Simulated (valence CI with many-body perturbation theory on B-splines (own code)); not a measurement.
**Level structure of Og¹⁰⁴⁺**

Method: configuration interaction combined with many-body perturbation theory (CI+MBPT): four valence electrons over a frozen Dirac-Fock core [Ne], radial functions for each j: 11 s, 11 p, 10 d, 8 f, 5 g, 2 h, with the one-electron correlation potential Σ1 (screened to all orders), the two-electron term Σ2, the three-electron term Σ3, Breit, model QED; selected single and double excitations, second order for the rest, scaled by the run's own slope (own B-spline code, finite nucleus).

No measured spectrum was set against this ion. As an estimate, large intervals hold to a few tenths of a per cent, small ones and those within an open d or f shell to about a per cent. Among the levels kept, up to 900 cm⁻¹ of a level comes from second order outside the variational space, and about a tenth of that is noise between levels of different J, which matters for small intervals. The start configuration was taken from a lighter ion of the sequence.

Levels 91 to 135 of 181, with energies above the lowest level, (3s^2 3p1/2^2) J=0. "Leading %" is the weight of the configuration and term that name the level; weights of strongly mixed levels are sums over their largest components and can fall short. In the jj column 3d3/2^4 stands for four electrons in 3d with j = 3/2. Lifetimes count E1, E2, E3, M1 and M2 decay at the calculated energies, and are blank where another channel may lead or the interval is too uncertain; long ones can be off by a factor of two.

| No. | Configuration | Term | J | E (eV) | Leading % | Lifetime | Second component | Leading jj |
| --- | --- | --- | --- | --- | --- | --- | --- | --- |
| 91 | 3s 3p 3d2 | 3D° | 2 | 10031 | 25 | 70.6 fs | 11 % 3s 3p 3d2 1D° | 3s 3p1/2 3d3/2 3d5/2 (99 %) |
| 92 | 3s 3p 3d2 | 3D° | 1 | 10043 | 51 | 76.8 fs | 14 % 3s 3p 3d2 3P° | 3s 3p1/2 3d3/2 3d5/2 (99 %) |
| 93 | 3s 3p 3d2 | 3P° | 0 | 10049 | 50 | 108 fs | 27 % 3s 3p 3d2 5D° | 3s 3p1/2 3d3/2 3d5/2 (99 %) |
| 94 | 3s 3p 3d2 | 3D° | 3 | 10070 | 23 | 2.59 fs | 14 % 3s 3p 3d2 5D° | 3s 3p1/2 3d3/2 3d5/2 (89 %) |
| 95 | 3s 3p 3d2 | 3P° | 2 | 10074 | 23 | 3.18 fs | 16 % 3s 3p 3d2 5D° | 3s 3p1/2 3d3/2 3d5/2 (100 %) |
| 96 | 3s 3p 3d2 | 3F° | 4 | 10083 | 45 | 2.17 fs | 13 % 3s 3p 3d2 1G° | 3s 3p1/2 3d3/2 3d5/2 (89 %) |
| 97 | 3s 3p 3d2 | 3D° | 2 | 10106 | 23 | 2.05 fs | 13 % 3s 3p 3d2 3F° | 3s 3p1/2 3d3/2 3d5/2 (90 %) |
| 98 | 3s 3p 3d2 | 1F° | 3 | 10106 | 25 | 2.33 fs | 24 % 3s 3p 3d2 3G° | 3s 3p1/2 3d3/2 3d5/2 (90 %) |
| 99 | 3s 3p 3d2 | 1P° | 1 | 10127 | 16 | 1.85 fs | 13 % 3s 3p 3d2 3P° | 3s 3p1/2 3d3/2 3d5/2 (83 %) |
| 100 | 3p2 3d2 | 3F | 3 | 10372 | 34 | 187 fs | 18 % 3p2 3d2 5G | 3p1/2^2 3d3/2 3d5/2 (99 %) |
| 101 | 3p2 3d2 | 3P | 2 | 10392 | 23 | 179 fs | 19 % 3p2 3d2 3F | 3p1/2^2 3d3/2 3d5/2 (99 %) |
| 102 | 3p2 3d2 | 1G | 4 | 10396 | 27 | 181 fs | 21 % 3p2 3d2 3H | 3p1/2^2 3d3/2 3d5/2 (99 %) |
| 103 | 3p2 3d2 | 3P | 1 | 10405 | 39 | 172 fs | 28 % 3p2 3d2 5D | 3p1/2^2 3d3/2 3d5/2 (99 %) |
| 104 | 3s2 3d2 | 3F | 4 | 10417 | 77 | 103 fs | 22 % 3s2 3d2 1G | 3s^2 3d5/2^2 (99 %) |
| 105 | 3s2 3d2 | 1D | 2 | 10437 | 47 | 95.6 fs | 45 % 3s2 3d2 3P | 3s^2 3d5/2^2 (99 %) |
| 106 | 3s2 3d2 | 1S | 0 | 10485 | 61 | 83.7 fs | 37 % 3s2 3d2 3P | 3s^2 3d5/2^2 (99 %) |
| 107 | 3s2 3p 4s | 3P° | 0 | 10549 | 100 | 1.56 fs |  | 3s^2 3p1/2 4s (100 %) |
| 108 | 3s2 3p 4s | 3P° | 1 | 10553 | 67 | 1.37 fs | 33 % 3s2 3p 4s 1P° | 3s^2 3p1/2 4s (100 %) |
| 109 | 3s2 3p 4p | 3D | 1 | 10684 | 74 | 4.03 fs | 22 % 3s2 3p 4p 1P | 3s^2 3p1/2 4p1/2 (100 %) |
| 110 | 3s 3p 3d2 | 5D° | 4 | 10689 | 37 | 98.7 fs | 20 % 3s 3p 3d2 3F° | 3s 3p1/2 3d5/2^2 (100 %) |
| 111 | 3s 3p 3d2 | 3D° | 2 | 10718 | 25 | 94.3 fs | 18 % 3s 3p 3d2 3P° | 3s 3p1/2 3d5/2^2 (100 %) |
| 112 | 3s 3p 3d2 | 3G° | 5 | 10720 | 43 | 114 fs | 20 % 3s 3p 3d2 5G° | 3s 3p1/2 3d5/2^2 (100 %) |
| 113 | 3s2 3p 4p | 3P | 0 | 10727 | 67 | 4.11 fs | 33 % 3s2 3p 4p 1S | 3s^2 3p1/2 4p1/2 (100 %) |
| 114 | 3s 3p 3d2 | 3D° | 3 | 10747 | 32 | 98.8 fs | 22 % 3s 3p 3d2 3F° | 3s 3p1/2 3d5/2^2 (100 %) |
| 115 | 3s 3p 3d2 | 3G° | 4 | 10754 | 29 | 95.5 fs | 19 % 3s 3p 3d2 1G° | 3s 3p1/2 3d5/2^2 (100 %) |
| 116 | 3s 3p 3d2 | 3D° | 3 | 10756 | 37 | 71.4 fs | 17 % 3s 3p 3d2 3F° | 3s 3p1/2 3d5/2^2 (99 %) |
| 117 | 3s 3p 3d2 | 3F° | 2 | 10766 | 28 | 77.7 fs | 25 % 3s 3p 3d2 1D° | 3s 3p1/2 3d5/2^2 (99 %) |
| 118 | 3s 3p 3d2 | 3D° | 1 | 10768 | 30 | 76.2 fs | 15 % 3s 3p 3d2 1P° | 3s 3p1/2 3d5/2^2 (99 %) |
| 119 | 3s 3p 3d2 | 3P° | 0 | 10771 | 75 | 88.9 fs | 20 % 3s 3p 3d2 5D° | 3s 3p1/2 3d5/2^2 (100 %) |
| 120 | 3s 3p 3d2 | 3P° | 1 | 10804 | 47 | 77.8 fs | 20 % 3s 3p 3d2 1P° | 3s 3p1/2 3d5/2^2 (99 %) |
| 121 | 3s 3p2 4s | 5P | 1 | 10876 | 38 | 1.57 fs | 33 % 3s 3p2 4s 3S | 3s 3p1/2^2 4s (100 %) |
| 122 | 3s 3p2 4s | 3P | 0 | 10910 | 67 | 1.58 fs | 33 % 3s 3p2 4s 1S | 3s 3p1/2^2 4s (100 %) |
| 123 | 3s 3p2 4p | 3P° | 1 | 11016 | 33 | 1.33 fs | 19 % 3s 3p2 4p 5D° | 3s 3p1/2^2 4p1/2 (100 %) |
| 124 | 3s 3p2 4p | 3P° | 0 | 11016 | 55 | 4.02 fs | 38 % 3s 3p2 4p 5D° | 3s 3p1/2^2 4p1/2 (100 %) |
| 125 | 3p2 3d2 | 3F | 4 | 11100 | 35 | 106 fs | 13 % 3p2 3d2 5D | 3p1/2^2 3d5/2^2 (99 %) |
| 126 | 3p2 3d2 | 3P | 2 | 11120 | 23 | 96.0 fs | 16 % 3p2 3d2 1D | 3p1/2^2 3d5/2^2 (99 %) |
| 127 | 3p2 3d2 | 3P | 0 | 11168 | 62 | 92.5 fs | 20 % 3p2 3d2 1S | 3p1/2^2 3d5/2^2 (99 %) |
| 128 | 3s2 3p 4p | 3P | 1 | 12334 | 50 | 6.38 fs | 30 % 3s2 3p 4p 3S | 3s^2 3p1/2 4p3/2 (100 %) |
| 129 | 3s2 3p 4p | 3D | 2 | 12335 | 51 | 6.38 fs | 33 % 3s2 3p 4p 1D | 3s^2 3p1/2 4p3/2 (100 %) |
| 130 | 3s2 3p 4d | 3F° | 2 | 12495 | 74 | 4.28 fs | 20 % 3s2 3p 4d 1D° | 3s^2 3p1/2 4d3/2 (100 %) |
| 131 | 3s2 3p 4d | 3D° | 1 | 12502 | 50 | 1.46 fs | 33 % 3s2 3p 4d 1P° | 3s^2 3p1/2 4d3/2 (100 %) |
| 132 | 3s 3p3 | 3P° | 2 | 12616 | 50 | 3.56 fs | 21 % 3s 3p3 5S° | 3s 3p3/2^3 (100 %) |
| 133 | 3s 3p2 4p | 3P° | 2 | 12656 | 38 | 5.86 fs | 17 % 3s 3p2 4p 5P° | 3s 3p1/2^2 4p3/2 (98 %) |
| 134 | 3s 3p2 4p | 3D° | 1 | 12668 | 28 | 5.03 fs | 22 % 3s 3p2 4p 1P° | 3s 3p1/2^2 4p3/2 (100 %) |
| 135 | 3s 3p3 | 1P° | 1 | 12681 | 34 | 1.50 fs | 27 % 3s 3p3 3D° | 3s 3p3/2^3 (99 %) |

The calculation behind this took 2.1 min of wall time on one thread of Arm Neoverse V1. The host was shared, so the time is rough.
